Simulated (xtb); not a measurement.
Al2Cl4F2, singlet, at a GFN2-xTB geometry (such geometries of metal compounds can be far from the true shape); GFN-FF run with xtb 6.7.1.

Here is a job for xtb.
```
$ xtb mol.xyz --gfnff --json

# file mol.xyz
8

Al     1.46419259    -0.01042958     0.00597718
Al    -1.46419259     0.01042958    -0.00597718
F      0.00824385     1.15836067     0.00177834
Cl     2.17412559    -0.01837223     1.88856022
Cl     2.18951229    -0.01271037    -1.87074682
F     -0.00824385    -1.15836067    -0.00177834
Cl    -2.18951229     0.01271037     1.87074682
Cl    -2.17412559     0.01837223    -1.88856022
```

Task: What does xtb print? Leave out banner, timings and long lists.

Result: 
```
   ID    Z sym.   atoms
    1   13 Al     1, 2
    2    9 F      3, 6
    3   17 Cl     4, 5, 7, 8

           -------------------------------------------------
          |                Calculation Setup                |
           -------------------------------------------------

          ==================== Thresholds ====================
          CN  :   150.00000
          rep :   500.00000
          disp:  2500.00000
          HB1 :   250.00000
          HB2 :   450.00000

          Pauling EN used:
          Z : 9  EN :  3.98
          Z :13  EN :  1.61
          Z :17  EN :  3.16
          electric field strengths (au): 0.000

           -------------------------------------------------
          |           Force Field Initialization            |
           -------------------------------------------------

          distances ...
          ----------------------------------------
          generating topology and atomic info file ...
          pair mat ...
          computing topology distances matrix with Floyd-Warshall algo ...
          making topology EEQ charges ...
          #fragments for EEQ constrain: 1
          ----------------------------------------
          generating topology and atomic info file ...
          pair mat ...
          computing topology distances matrix with Floyd-Warshall algo ...
          making topology EEQ charges ...
          #fragments for EEQ constrain: 1
          rings ...
          # BATM   20
          # H in HB   0
          doing iterative Hueckel for 2 subsystem(s) ...

  atom   neighbors  erfCN metchar sp-hybrid imet pi  qest     coordinates
    1  Al      4    3.81   0.13         3    1    0   0.385    2.766923   -0.019709    0.011295
    2  Al      4    3.81   0.13         3    1    0   0.385   -2.766923    0.019709   -0.011295
    3  F       2    1.90   0.00         1    0    0  -0.319    0.015579    2.188984    0.003361
    4  Cl      1    0.98   0.00         0    0    0  -0.033    4.108502   -0.034718    3.568862
    5  Cl      1    0.98   0.00         0    0    0  -0.033    4.137579   -0.024019   -3.535199
    6  F       2    1.90   0.00         1    0    0  -0.319   -0.015579   -2.188984   -0.003361
    7  Cl      1    0.98   0.00         0    0    0  -0.033   -4.137579    0.024019    3.535199
    8  Cl      1    0.98   0.00         0    0    0  -0.033   -4.108502    0.034718   -3.568862

          #atoms :   8
          #bonds :   8
          #angl  :   14
          #tors  :   12
          #nmol  :   1
          #optfrag :   1
           -------------------------------------------------
          |                   G F N - F F                   |
          |          A general generic force-field          |
          |                  Version 1.0.3                  |
           -------------------------------------------------
          Number of HB bonds (bound hydrogen)     0
          Number of HB bonds (unbound hydrogen)   0
          Number of XB bonds                      80

         :::::::::::::::::::::::::::::::::::::::::::::::::::::
         ::                     SUMMARY                     ::
         :::::::::::::::::::::::::::::::::::::::::::::::::::::
         :: total energy              -0.500292904863 Eh    ::
         :: gradient norm              0.130457625655 Eh/a0 ::
         ::.................................................::
         :: bond energy               -0.490177479946 Eh    ::
         :: angle energy               0.009657791216 Eh    ::
         :: torsion energy             0.000557391756 Eh    ::
         :: repulsion energy           0.058111001607 Eh    ::
         :: electrostat energy        -0.071741318103 Eh    ::
         :: dispersion energy         -0.006887268654 Eh    ::
         :: HB energy                  0.000000000000 Eh    ::
         :: XB energy                  0.000000000000 Eh    ::
         :: bonded atm energy          0.000186977262 Eh    ::
         :: external energy            0.000000000000 Eh    ::
         :: add. restraining           0.000000000000 Eh    ::
         :: total charge              -0.000000000000 e     ::
         :::::::::::::::::::::::::::::::::::::::::::::::::::::

           -------------------------------------------------
          |                Property Printout                |
           -------------------------------------------------

molecular dipole:
                 x           y           z       tot (Debye)
 q only:        0.000      -0.000       0.000       0.000

           -------------------------------------------------
          | TOTAL ENERGY               -0.500292904863 Eh   |
          | GRADIENT NORM               0.130457625655 Eh/α |
           -------------------------------------------------
########################################################################
[WARNING] Runtime exception occurred
-1- gfnff_setup: Could not read topology file.
########################################################################

normal termination of xtb
```
